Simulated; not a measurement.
Ra33+, 55 electrons, occupied as [Kr] 4d10 4f9 (the NIST ground configuration). All-electron calculation, scalar-relativistic Kohn-Sham, PBEsol, spin-polarised, spherical densities, finite nucleus; open shells are filled with parallel spins first (spin-orbit coupling, left out, can overturn this in heavy ions); Fermi nuclear charge, rms radius 5.7211 fm. Program: a radial shooting solver on a logarithmic mesh with Libxc functionals.

Normalised radial functions P(r) = r R(r), r in bohr:

r	4p up
0.001179	0.0123
0.001499	0.0182
0.001905	0.0267
0.002442	0.0397
0.003104	0.0580
0.003946	0.0845
0.005056	0.1235
0.006428	0.1765
0.008171	0.2486
0.01039	0.3431
0.01331	0.4647
0.01692	0.5991
0.02151	0.7314
0.02757	0.8273
0.03505	0.8224
0.04455	0.6532
0.05664	0.2725
0.07258	-0.3120
0.09226	-0.8942
0.1173	-1.1918
0.1503	-0.8860
0.1911	0.0418
0.2429	1.1903
0.3088	1.9149
0.3957	1.8269
0.503	1.1697
0.6395	0.4987
0.8195	0.1258
1.042	0.0184

4p up: eigenvalue -1917.9 eV, 2 radial nodes at r = 0.0640, 0.189 bohr, <r> = 0.355 bohr, 90 % of the charge inside 0.510 bohr.

Run time: the run behind this took 0.2 s of wall time on one thread (processor not recorded).
